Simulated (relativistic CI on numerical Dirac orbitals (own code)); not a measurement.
# Forbidden lines of Ts72+

Method of calculation: Dirac-Coulomb-Breit CI, separate exchange-only KLI orbitals for each configuration, QED by a radiative potential, unscaled Slater integrals (own radial code, finite nucleus).

CI space (outside the closed core [Ar] 3d10): 4s²4p⁶4d⁹, 4s²4p⁶4d⁸4f, 4s²4p⁵4d¹⁰, 4s²4p⁵4d⁹4f, 4s4p⁶4d¹⁰, 4s²4p⁶4d⁸5s, 4s4p⁶4d⁹4f, 4s²4p⁶4d⁷4f5s, 4s²4p⁶4d⁸5p, 4s²4p⁶4d⁸5d, 4s²4p⁵4d⁹5s, 4s²4p⁶4d⁷5s², 4s²4p⁶4d⁶4f5s², 4s²4p⁵4d⁷4f5s², 4s4p⁶4d⁷4f5s². Double excitations out of closed p, d and f shells are left out; levels of such configurations are missing from the list, as are those of other unlisted configurations, and high levels can miss mixing partners.

```tsv
λ vac (Å)	Lower	Upper	Type	A (s⁻¹)	E lower (eV)	E upper (eV)
59.633	4s²4p⁶4d⁸4f ⁴G°9/2 [7]	4s²4p⁶4d⁸4f ²H°9/2 [46]	M1	1.98e+06	409.403	617.313
60.368	4s²4p⁶4d⁸4f ⁴H°11/2 [9]	4s²4p⁶4d⁸4f ²H°9/2 [46]	M1	2.87e+06	411.931	617.313
60.774	4s²4p⁶4d⁸4f ⁴G°9/2 [7]	4s²4p⁶4d⁸4f ²I°11/2 [43]	M1	2.80e+06	409.403	613.411
61.537	4s²4p⁶4d⁸4f ⁴H°11/2 [9]	4s²4p⁶4d⁸4f ²I°11/2 [43]	M1	1.81e+07	411.931	613.411
61.739	4s²4p⁶4d⁸4f ²G°7/2 [10]	4s²4p⁶4d⁸4f ²H°9/2 [46]	M1	3.95e+06	416.493	617.313
63.185	4s²4p⁶4d⁸4f ²H°9/2 [12]	4s²4p⁶4d⁸4f ²H°9/2 [46]	M1	1.49e+07	421.088	617.313
63.324	4s²4p⁶4d⁸4f ⁴F°7/2 [5]	4s²4p⁶4d⁸4f ²G°9/2 [38]	M1	3.80e+06	404.340	600.135
65.004	4s²4p⁶4d⁸4f ⁴G°9/2 [7]	4s²4p⁶4d⁸4f ²G°9/2 [38]	M1	1.42e+07	409.403	600.135
65.256	4s²4p⁶4d⁸4f ²I°13/2 [6]	4s²4p⁶4d⁸4f ²K°13/2 [37]	M1	1.68e+07	406.680	596.678
65.338	4s²4p⁶4d⁸4f ⁴F°7/2 [5]	4s²4p⁶4d⁸4f ⁴H°9/2 [34]	M1	5.10e+06	404.340	594.098
65.665	4s²4p⁶4d⁹ ²D5/2 [1]	4s²4p⁶4d⁹ ²D3/2 [2]	M1	5.58e+07	0.000	188.814
65.747	4s²4p⁶4d⁸4f ⁴I°15/2 [15]	4s²4p⁶4d⁸4f ⁴I°13/2 [51]	M1	6.15e+07	462.719	651.297
65.878	4s²4p⁶4d⁸4f ⁴H°11/2 [9]	4s²4p⁶4d⁸4f ²G°9/2 [38]	M1	2.43e+06	411.931	600.135
65.921	4s²4p⁶4d⁸4f ²D°3/2 [11]	4s²4p⁶4d⁸4f ⁴D°1/2 [41]	M1	3.33e+07	417.828	605.908
66.727	4s²4p⁶4d⁸4f ²G°7/2 [10]	4s²4p⁶4d⁸4f ²F°5/2 [39]	M1	1.99e+07	416.493	602.300
66.746	4s²4p⁶4d⁸4f ²I°13/2 [6]	4s²4p⁶4d⁸4f ⁴I°11/2 [33]	M1	6.45e+07	406.680	592.435
67.111	4s²4p⁶4d⁸4f ⁴H°11/2 [9]	4s²4p⁶4d⁸4f ²K°13/2 [37]	M1	1.30e+06	411.931	596.678
67.129	4s²4p⁶4d⁸4f ⁴G°9/2 [7]	4s²4p⁶4d⁸4f ⁴H°9/2 [34]	M1	7.44e+06	409.403	594.098
67.514	4s²4p⁶4d⁸4f ²G°7/2 [10]	4s²4p⁶4d⁸4f ²G°9/2 [38]	M1	1.92e+06	416.493	600.135
67.739	4s²4p⁶4d⁸4f ⁴G°9/2 [7]	4s²4p⁶4d⁸4f ⁴I°11/2 [33]	M1	1.98e+06	409.403	592.435
67.752	4s²4p⁶4d⁸4f ²G°9/2 [17]	4s²4p⁶4d⁸4f ⁴F°9/2 [47]	M1	1.74e+07	464.722	647.720
68.061	4s²4p⁶4d⁸4f ⁴H°11/2 [9]	4s²4p⁶4d⁸4f ⁴H°9/2 [34]	M1	5.41e+07	411.931	594.098
68.688	4s²4p⁶4d⁸4f ⁴H°11/2 [9]	4s²4p⁶4d⁸4f ⁴I°11/2 [33]	M1	3.06e+06	411.931	592.435
69.247	4s²4p⁶4d⁸4f ²H°9/2 [12]	4s²4p⁶4d⁸4f ²G°9/2 [38]	M1	1.59e+07	421.088	600.135
70.347	4s²4p⁶4d⁸4f ²F°7/2 [19]	4s²4p⁶4d⁸4f ⁴F°9/2 [47]	M1	3.98e+06	471.475	647.720
70.449	4s²4p⁶4d⁸4f ²H°11/2 [20]	4s²4p⁶4d⁸4f ⁴F°9/2 [47]	M1	1.12e+07	471.728	647.720
71.663	4s²4p⁶4d⁸4f ²H°9/2 [12]	4s²4p⁶4d⁸4f ⁴H°9/2 [34]	M1	4.44e+06	421.088	594.098
72.358	4s²4p⁶4d⁸4f ²H°9/2 [12]	4s²4p⁶4d⁸4f ⁴I°11/2 [33]	M1	3.37e+06	421.088	592.435
85.670	4s²4p⁶4d⁸4f ²F°7/2 [28]	4s²4p⁶4d⁸4f ⁴F°9/2 [47]	M1	1.84e+07	502.997	647.720
221.25	4s²4p⁶4d⁸4f ²I°13/2 [6]	4s²4p⁶4d⁸4f ⁴I°15/2 [15]	M1	1.09e+06	406.680	462.719
```

Terms are leading LS components. Brackets give the number of a level in order of energy, since labels repeat. The list gives strong lines, with weight on those to low levels, among the lowest 200 of 2742 levels, so that lines to higher ones, which can be the strongest, are missing. Levels whose partners in the same complex of configurations lie outside the list can be far off, and so can their lines. Rates are taken at the computed energies, electric ones in the length gauge.

At this charge energies of transitions that change n are usually good to better than 1 %, and those within a shell (Δn = 0) to a few per cent.

LS names give the leading component of a level, which can be under half, so a name can repeat, a term be missing and a line seem to break the LS rules.

Timing: the calculation behind this took 2 s of wall time on one thread of Intel Xeon Platinum 8375C (Ice Lake). The host was shared, so the time is rough.
